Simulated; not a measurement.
Results of a calculation; reference values are marked as such.
Species: Yb4+. Configuration: [Kr] 4d10 4f12 5s1.5 5p6 6p0.5 (fractional occupations, a model configuration).

Code: a radial shooting solver on a logarithmic mesh with Libxc functionals. Model: Dirac Kohn-Sham, PBE, spin-unpolarised, spherical densities, finite nucleus; open shells fill j = l - 1/2 first; Fermi nuclear charge, rms radius 5.3108 fm.

Energy parts (hartree):
total: -14069.5607
kinetic: 15626.7698
electron-nucleus: -34793.2540
Hartree: 5389.3473
exchange-correlation: -292.4238

Orbitals (lengths in bohr, moments of r in powers of bohr):
| orbital | occ. | eigenvalue (hartree) | <1/r> | <r^2> | <r^4> |
|---|---|---|---|---|---|
| 1s1/2 | 2 | -2249.420 | 80.61 | 0.0005301 | 7.560e-07 |
| 2s1/2 | 2 | -382.7482 | 19.46 | 0.008153 | 0.0001157 |
| 2p1/2 | 2 | -365.2140 | 19.44 | 0.005860 | 0.00007040 |
| 2p3/2 | 4 | -326.7410 | 16.69 | 0.007073 | 0.00009812 |
| 3s1/2 | 2 | -88.03706 | 7.134 | 0.05361 | 0.004345 |
| 3p1/2 | 2 | -80.28948 | 7.050 | 0.04946 | 0.003876 |
| 3p3/2 | 4 | -72.12497 | 6.344 | 0.05621 | 0.004961 |
| 3d3/2 | 4 | -58.92277 | 6.232 | 0.04402 | 0.003445 |
| 3d5/2 | 6 | -57.13943 | 6.062 | 0.04589 | 0.003716 |
| 4s1/2 | 2 | -19.12207 | 2.990 | 0.2680 | 0.1045 |
| 4p1/2 | 2 | -15.98259 | 2.881 | 0.2786 | 0.1161 |
| 4p3/2 | 4 | -14.12427 | 2.637 | 0.3154 | 0.1488 |
| 4d3/2 | 4 | -8.95306 | 2.419 | 0.3511 | 0.2002 |
| 4d5/2 | 6 | -8.61261 | 2.360 | 0.3653 | 0.2168 |
| 4f5/2 | 6 | -2.28713 | 1.864 | 0.5976 | 0.8568 |
| 4f7/2 | 6 | -2.23258 | 1.838 | 0.6161 | 0.9142 |
| 5s1/2 | 1.5 | -3.93848 | 1.159 | 1.499 | 3.270 |
| 5p1/2 | 2 | -3.02511 | 1.043 | 1.814 | 4.920 |
| 5p3/2 | 4 | -2.75116 | 0.9638 | 2.069 | 6.387 |
| 6p1/2 | 0.5 | -1.08280 | 0.4346 | 9.818 | 134.9 |
| 6p3/2 | 0 | -1.02881 | 0.4127 | 10.80 | 162.5 |

The highest occupied level is 6p1/2 at -29.464 eV. The density falls to 0.001 e/bohr^3 at r = 3.60 bohr. Summed over all electrons, <r^2> = 33.23 bohr^2, which gives a Langevin (diamagnetic) susceptibility term of -26.3 x 10^-6 cm^3/mol.

Time and hardware: the calculation behind this took 0.21 s on one thread (processor not recorded).
